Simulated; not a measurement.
Problem. Coulomb parameter of the 4f shell of neutral holmium in the model configuration [Xe] 4f10 5d1 6s2, as a second difference U = [E(n + 0.25) + E(n - 0.25) - 2 E(n)] / (0.25)^2 with all orbitals relaxed. "Bare": the charge of the atom changes with n. "Screened": the 5d shell takes up the change at fixed total charge, which measures U(4f,4f) + U(5d,5d) - 2 U(4f,5d). Calculated with a radial shooting solver on a logarithmic mesh with Libxc functionals: scalar-relativistic Kohn-Sham, PBE, spin-unpolarised, spherical densities, point nucleus. Estimate both.

Solution. U(bare) = 13.792 eV, U(screened by 5d) = 5.442 eV, against the Slater integral F0(4f,4f) = 32.068 eV with frozen orbitals. The step up makes a negative ion, whose loosely bound charge lowers the bare value.

Timing: 5 timed runs behind this needed 0.18 to 0.19 s of wall time each (median 0.18 s), on one thread (processor not recorded).
